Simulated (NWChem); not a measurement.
System: CH8BP; SMILES of its parts CB.P

Here is an NWChem input.

```
start job
memory heap 200 mb stack 900 mb global 1100 mb
geometry units angstroms noautoz
  B      0.719121    -0.648190     0.000402
  H      1.407459    -0.558396    -1.012168
  H      1.407046    -0.558291     1.013250
  C     -0.403400    -1.806521     0.000304
  H      0.110791    -2.782438     0.000255
  H     -1.054202    -1.799230    -0.890492
  H     -1.054236    -1.799279     0.891110
  P     -0.113655     1.117818     0.000299
  H     -0.959451     1.484948     1.079265
  H     -0.957656     1.485849    -1.079757
  H      0.769755     2.224165     0.001546
end
basis spherical
  * library def2-svp
end
dft
  xc xwpbe 1.00 cpbe96 1.0 hfexch 1.00
  cam 0.15 cam_alpha 0.0 cam_beta 1.0
  iterations 150
  vectors input atomic output neutral.movecs
end
task dft energy
charge 1
dft
  odft
  mult 2
  vectors input atomic output cation.movecs
end
task dft energy
```

NWChem printed, in part:

```
             Northwest Computational Chemistry Package (NWChem) 7.3.0
             --------------------------------------------------------

 CS  symmetry detected

                             Geometry "geometry" -> ""
                             -------------------------

 Output coordinates in angstroms (scale by  1.889725989 to convert to a.u.)

  No.       Tag          Charge          X              Y              Z
 ---- ---------------- ---------- -------------- -------------- --------------
    1 B                    5.0000     0.74811813    -0.65529968     0.00000000
    2 H                    1.0000     1.43573312    -0.56158203    -1.01270902
    3 H                    1.0000     1.43573312    -0.56158203     1.01270902
    4 C                    6.0000    -0.36786639    -1.81992952     0.00000000
    5 H                    1.0000     0.15180860    -2.79293737     0.00000000
    6 H                    1.0000    -1.01871598    -1.81632573    -0.89080100
    7 H                    1.0000    -1.01871598    -1.81632573     0.89080100
    8 P                   15.0000    -0.09458320     1.10599376     0.00000000
    9 H                    1.0000    -0.94153699     1.46881363     1.07951108
   10 H                    1.0000    -0.94153699     1.46881363    -1.07951108
   11 H                    1.0000     0.78258678     2.21729477     0.00000000

 Effective nuclear repulsion energy (a.u.)     106.0543375240

      Symmetry information
      --------------------

 Group name             Cs
 Group number              2
 Group order               2
 No. of unique centers     8

  pbe96 is a nonlocal functional; adding pw91lda local functional.

                                 NWChem DFT Module
                                 -----------------

 Summary of "ao basis" -> "ao basis" (spherical)
 ------------------------------------------------------------------------------
       Tag                 Description            Shells   Functions and Types
 ---------------- ------------------------------  ------  ---------------------
 B                          def2-svp                 6       14   3s2p1d
 H                          def2-svp                 3        5   2s1p
 C                          def2-svp                 6       14   3s2p1d
 P                          def2-svp                 8       18   4s3p1d

      Symmetry analysis of basis
      --------------------------

        a'         56
        a"         30

            General Information
            -------------------
          SCF calculation type: DFT
          Wavefunction type:  closed shell.
          No. of atoms     :    11
          No. of electrons :    34
           Alpha electrons :    17
            Beta electrons :    17
          Charge           :     0
          Spin multiplicity:     1
          Use of symmetry is: on ; symmetry adaption is: on
          Maximum number of iterations: 150
          AO basis - number of functions:    86
                     number of shells:    44
          Convergence on energy requested:  1.00D-06
          Convergence on density requested:  1.00D-05
          Convergence on gradient requested:  5.00D-04

              XC Information
              --------------
                     Hartree-Fock (Exact) Exchange  1.000
                     LC-wPBE(h)Exchange Functional  1.000
            Perdew 1991 LDA Correlation Functional  1.000 local
           PerdewBurkeErnz. Correlation Functional  1.000 non-local

           Range-Separation Parameters
           ---------------------------
           Alpha           :  0.00
           Beta            :  1.00
           Gamma           :  0.15
           Short-Range HF  :     F

             Grid Information
             ----------------
          Grid used for XC integration:  medium
          Radial quadrature: Mura-Knowles
          Angular quadrature: Lebedev.
          Tag              B.-S. Rad. Rad. Pts. Rad. Cut. Ang. Pts.
          ---              ---------- --------- --------- ---------
          B                   0.85       49           9.0       434
          H                   0.35       45          12.0       434
          C                   0.70       49          11.0       434
          P                   1.00       88          11.0       590
          Grid pruning is: on
          Number of quadrature shells:   411
          Spatial weights used:  Erf1

      Superposition of Atomic Density Guess
      -------------------------------------

 Sum of atomic energies:        -406.66069758

      Non-variational initial energy
      ------------------------------

 Total energy =    -408.360821
 1-e energy   =    -768.090524
 2-e energy   =     253.675365
 HOMO         =      -0.351978
 LUMO         =       0.082703

      Symmetry analysis of molecular orbitals - initial
      -------------------------------------------------

  Numbering of irreducible representations:

     1 a'          2 a"

  Orbital symmetries:

     1 a'          2 a'          3 a'          4 a'          5 a'
     6 a'          7 a"          8 a'          9 a'         10 a'
    11 a"         12 a'         13 a'         14 a"         15 a'
    16 a"         17 a'         18 a'         19 a'         20 a"
    21 a'         22 a"         23 a'         24 a'         25 a'
    26 a"         27 a'

   convergence    iter        energy       DeltaE   RMS-Dens  Diis-err
 ---------------- ----- ----------------- --------- --------- ---------
 d= 0,ls=0.0,diis     1   -408.6390910796 -5.15D+02  1.06D-02  3.71D-01
 d= 0,ls=0.0,diis     2   -408.6751766675 -3.61D-02  4.59D-03  1.19D-01
 d= 0,ls=0.0,diis     3   -408.6920264084 -1.68D-02  1.15D-03  1.77D-02
 d= 0,ls=0.0,diis     4   -408.6944307415 -2.40D-03  2.64D-04  5.53D-04
 d= 0,ls=0.0,diis     5   -408.6945106636 -7.99D-05  7.32D-05  2.98D-05
  Resetting Diis
 d= 0,ls=0.0,diis     6   -408.6945155357 -4.87D-06  2.05D-05  1.05D-06
 d= 0,ls=0.0,diis     7   -408.6945157344 -1.99D-07  8.36D-06  1.15D-07

         Total DFT energy =     -408.694515734350
      One electron energy =     -771.070177566944
           Coulomb energy =      291.718893451030
    Exchange-Corr. energy =      -35.397569142431
 Nuclear repulsion energy =      106.054337523995

 Numeric. integr. density =       34.000005597615

                  Occupations of the irreducible representations
                  ----------------------------------------------

                     irrep           alpha         beta
                     --------     --------     --------
                     a'               13.0         13.0
                     a"                4.0          4.0

                       DFT Final Molecular Orbital Analysis
                       ------------------------------------

 Vector   15  Occ=2.000000D+00  E=-3.390072D-01  Symmetry=a'
              MO Center=  8.7D-02, -9.0D-01,  4.2D-16, r^2= 3.1D+00
   Bfn.  Coefficient  Atom+Function         Bfn.  Coefficient  Atom+Function
  ----- ------------  ---------------      ----- ------------  ---------------
    29      0.361698   4 C  py                5      0.285479   1 B  py
    65      0.247544   8 P  py               39     -0.221940   5 H  s
    62      0.212834   8 P  py               56     -0.205944   8 P  s
    57     -0.202555   8 P  s                32      0.181351   4 C  py
     3      0.177486   1 B  s                 2      0.136365   1 B  s

 Vector   16  Occ=2.000000D+00  E=-3.279924D-01  Symmetry=a'
              MO Center=  5.0D-01, -7.1D-01,  9.4D-15, r^2= 2.9D+00
   Bfn.  Coefficient  Atom+Function         Bfn.  Coefficient  Atom+Function
  ----- ------------  ---------------      ----- ------------  ---------------
     4      0.347771   1 B  px               28      0.267924   4 C  px
    15     -0.213436   2 H  s                20     -0.213436   3 H  s
    56      0.167085   8 P  s                65     -0.166860   8 P  py
    57      0.140476   8 P  s                62     -0.136478   8 P  py
    44     -0.125717   6 H  s                49     -0.125717   7 H  s

 Vector   17  Occ=2.000000D+00  E=-3.188322D-01  Symmetry=a"
              MO Center=  7.6D-01, -6.8D-01, -8.4D-15, r^2= 2.7D+00
   Bfn.  Coefficient  Atom+Function         Bfn.  Coefficient  Atom+Function
  ----- ------------  ---------------      ----- ------------  ---------------
     6      0.351537   1 B  pz               15      0.286687   2 H  s
    20     -0.286687   3 H  s                16      0.181211   2 H  s
    21     -0.181211   3 H  s                30      0.172262   4 C  pz
    44     -0.153615   6 H  s                49      0.153615   7 H  s
     9     -0.129583   1 B  pz               45     -0.103807   6 H  s

 Vector   18  Occ=0.000000D+00  E= 6.053165D-02  Symmetry=a'
              MO Center=  4.9D-02,  1.1D+00, -2.6D-14, r^2= 3.9D+00
   Bfn.  Coefficient  Atom+Function         Bfn.  Coefficient  Atom+Function
  ----- ------------  ---------------      ----- ------------  ---------------
    83      1.025598  11 H  s                64     -0.914464   8 P  px
    65     -0.572654   8 P  py               73     -0.416949   9 H  s
    78     -0.416949  10 H  s                27     -0.394696   4 C  s
    82      0.284063  11 H  s                40      0.276718   5 H  s
    61     -0.261312   8 P  px               58      0.147920   8 P  px

 Vector   19  Occ=0.000000D+00  E= 6.699524D-02  Symmetry=a"
              MO Center= -2.8D-01,  1.1D+00, -1.8D-13, r^2= 3.4D+00
   Bfn.  Coefficient  Atom+Function         Bfn.  Coefficient  Atom+Function
  ----- ------------  ---------------      ----- ------------  ---------------
    66      1.122755   8 P  pz               73     -0.882298   9 H  s
    78      0.882298  10 H  s                63      0.310642   8 P  pz
    72     -0.239887   9 H  s                77      0.239887  10 H  s
    60     -0.176064   8 P  pz               70     -0.154487   8 P  d  1
    16      0.151582   2 H  s                21     -0.151582   3 H  s

 Vector   20  Occ=0.000000D+00  E= 7.202420D-02  Symmetry=a'
              MO Center= -4.2D-01,  1.5D+00,  2.2D-13, r^2= 4.8D+00
   Bfn.  Coefficient  Atom+Function         Bfn.  Coefficient  Atom+Function
  ----- ------------  ---------------      ----- ------------  ---------------
    57      2.116349   8 P  s                73     -1.063672   9 H  s
    78     -1.063672  10 H  s                83     -0.946673  11 H  s
    65      0.488653   8 P  py               56      0.444960   8 P  s
     3     -0.377823   1 B  s                27      0.331482   4 C  s
     8     -0.316733   1 B  py               64     -0.312406   8 P  px

     Multipole analysis of the density
     ---------------------------------

     L   x y z        total         alpha         beta         nuclear
     -   - - -        -----         -----         ----         -------
     0   0 0 0     -0.000000    -17.000000    -17.000000     34.000000

     1   1 0 0     -0.706956     -0.353478     -0.353478      0.000000
     1   0 1 0      1.361967      0.680984      0.680984     -0.000000
     1   0 0 1      0.000000      0.000000      0.000000      0.000000

     2   2 0 0    -23.527857    -33.817470    -33.817470     44.107083
     2   1 1 0      0.391014     -0.929443     -0.929443      2.249900
     2   1 0 1     -0.000000     -0.000000     -0.000000      0.000000
     2   0 2 0    -20.663616   -125.728665   -125.728665    230.793713
     2   0 1 1     -0.000000     -0.000000     -0.000000      0.000000
     2   0 0 2    -22.239812    -21.777569    -21.777569     21.315327

                                 NWChem DFT Module
                                 -----------------

      Symmetry analysis of basis
      --------------------------

        a'         56
        a"         30

            General Information
            -------------------
          SCF calculation type: DFT
          Wavefunction type:  spin polarized.
          No. of atoms     :    11
          No. of electrons :    33
           Alpha electrons :    17
            Beta electrons :    16
          Charge           :     1
          Spin multiplicity:     2
          Use of symmetry is: on ; symmetry adaption is: on
          Maximum number of iterations: 150
          This is a Direct SCF calculation.
          AO basis - number of functions:    86
                     number of shells:    44
          Convergence on energy requested:  1.00D-06
          Convergence on density requested:  1.00D-05
          Convergence on gradient requested:  5.00D-04

              XC Information
              --------------
                     Hartree-Fock (Exact) Exchange  1.000
                     LC-wPBE(h)Exchange Functional  1.000
            Perdew 1991 LDA Correlation Functional  1.000 local
           PerdewBurkeErnz. Correlation Functional  1.000 non-local

           Range-Separation Parameters
           ---------------------------
           Alpha           :  0.00
           Beta            :  1.00
           Gamma           :  0.15
           Short-Range HF  :     F

             Grid Information
             ----------------
          Grid used for XC integration:  medium
          Radial quadrature: Mura-Knowles
          Angular quadrature: Lebedev.
          Tag              B.-S. Rad. Rad. Pts. Rad. Cut. Ang. Pts.
          ---              ---------- --------- --------- ---------
          B                   0.85       49           9.0       434
          H                   0.35       45          12.0       434
          C                   0.70       49          11.0       434
          P                   1.00       88          11.0       590
          Grid pruning is: on
          Number of quadrature shells:   411
          Spatial weights used:  Erf1

      Superposition of Atomic Density Guess
      -------------------------------------

 Sum of atomic energies:        -406.66069758

 Renormalizing density from      34.00 to     33

      Non-variational initial energy
      ------------------------------

 Total energy =    -400.472561
 1-e energy   =    -745.499626
 2-e energy   =     238.972727
 HOMO         =      -0.624321
 LUMO         =      -0.183319

   Symmetry analysis of molecular orbitals - initial alpha
   -------------------------------------------------------

  Numbering of irreducible representations:

     1 a'          2 a"

  Orbital symmetries:

     1 a'          2 a'          3 a'          4 a'          5 a'
     6 a'          7 a"          8 a'          9 a'         10 a'
    11 a"         12 a'         13 a'         14 a"         15 a'
    16 a'         17 a"         18 a'         19 a"         20 a'
    21 a'         22 a'         23 a"         24 a'         25 a'
    26 a"         27 a'

   Symmetry analysis of molecular orbitals - initial beta
   ------------------------------------------------------

  Numbering of irreducible representations:

     1 a'          2 a"

  Orbital symmetries:

     1 a'          2 a'          3 a'          4 a'          5 a'
     6 a'          7 a"          8 a'          9 a'         10 a'
    11 a"         12 a'         13 a'         14 a"         15 a'
    16 a'         17 a"         18 a'         19 a"         20 a'
    21 a'         22 a'         23 a"         24 a'         25 a'
    26 a"         27 a'

[...]
```

Level: LC-wPBE (HJS exchange hole, range parameter 0.15 per bohr)/def2-SVP, vertical spin-unrestricted ions. The geometry was optimised at PBE0/def2-SVP.
